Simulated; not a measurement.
Cost and result for the atomization energy of CH$_{6}$O$_{2}$SSi (`CO[SiH](O)S`) (11 atoms, 10 bonds).

| atom | x (Å) | y (Å) | z (Å) |
| --- | --- | --- | --- |
| C1 | 1.2557 | -1.1361 | -0.4174 |
| O2 | 0.5451 | -0.3542 | 0.5180 |
| Si3 | -0.9326 | 0.2893 | 0.2399 |
| O4 | -1.3233 | 1.0903 | 1.6075 |
| S5 | -0.9855 | 1.6162 | -1.4178 |
| H6 | 0.7120 | -2.0542 | -0.6650 |
| H7 | 1.4391 | -0.5773 | -1.3405 |
| H8 | 2.2139 | -1.4085 | 0.0270 |
| H9 | -1.9035 | -0.7750 | -0.1103 |
| H10 | -0.8655 | 0.8054 | 2.4012 |
| H11 | -0.1554 | 2.5042 | -0.8425 |

Total charge 0; spin multiplicity 1. All single points use the PBE0-D4/def2-TZVP geometry. It is one conformer, not always the lowest. Program: an electronic-structure code. All runs use 4 threads of an Arm Neoverse V1 on a shared host. Times are those of one run each, without the atoms' runs, and a repeat can differ threefold. Electronic energies, without spin–orbit coupling; frozen cores. CCSD(T)/CBS adds CCSD(T) − MP2 in def2-TZVPP to the MP2 limit, and its time is that of the two runs behind it. T1 = 0.011. B3LYP takes the VWN-RPA correlation (the form of Gaussian; ORCA's B3LYP/G).

CCSD(T)/CBS is a level of theory with its own doubt, some kJ/mol a heavy atom from the limit and from the frozen cores, so smaller differences don't rank the functionals.

| level | functions | wall time |
| --- | --- | --- |
| PBE-D4/def2-TZVPP (with forces) | 261 | 2.8 s |
| PBE0-D4/def2-TZVPP | 261 | 3.6 s |
| r2SCAN-D4/def2-TZVPP (with forces) | 261 | 6 s |
| B3LYP-D4/def2-TZVPP (with forces) | 261 | 6 s |
| B2PLYP/def2-TZVPP | 261 | 6.5 s |
| ωB97X-V/def2-TZVPP | 261 | 9 s |
| ωB97M-V/def2-TZVPP (with forces) | 261 | 14 s |
| MP2/def2-QZVPP | 491 | 25 s |
| CCSD(T)/def2-TZVPP | 261 | 3.3 min |
| CCSD(T)/CBS(def2) | – | 3.7 min |

(1) What atomization energy does each give, and how far from CCSD(T)/CBS? (Estimate.)

Answers

(1) Computed: 
```
                             level  atomization (kcal/mol)  difference from CCSD(T)/CBS  per bond
   PBE-D4/def2-TZVPP (with forces)                   984.1                          7.4       0.7
                PBE0-D4/def2-TZVPP                   966.0                        -10.7      -1.1
r2SCAN-D4/def2-TZVPP (with forces)                   974.7                         -2.0      -0.2
 B3LYP-D4/def2-TZVPP (with forces)                   968.8                         -7.9      -0.8
                 B2PLYP/def2-TZVPP                   960.1                        -16.6      -1.7
                ωB97X-V/def2-TZVPP                   976.6                         -0.1       0.0
  ωB97M-V/def2-TZVPP (with forces)                   977.4                          0.7       0.1
                    MP2/def2-QZVPP                   983.3                          6.6       0.7
                CCSD(T)/def2-TZVPP                   947.4                        -29.3      -2.9
                 CCSD(T)/CBS(def2)                   976.7                          0.0       0.0
```

In def2-TZVPP, CCSD(T) changes the Hartree–Fock value by +249.0 kcal/mol (the triples alone add +14.4 kcal/mol) and MP2 changes it by +267.4 kcal/mol; breaking electron pairs costs correlation energy, which Hartree–Fock lacks. From PBE to PBE0 (25 % exact exchange), in def2-TZVPP and without D4, the atomization energy moves by −17.2 kcal/mol: exact exchange takes away binding that semilocal exchange gives to molecules. The D4 term adds +9.3 kcal/mol with B3LYP and +4.9 kcal/mol with PBE0; it sums over pairs of atoms, weighted by their polarisabilities, and B3LYP, whose exchange is more repulsive, gets the larger term.
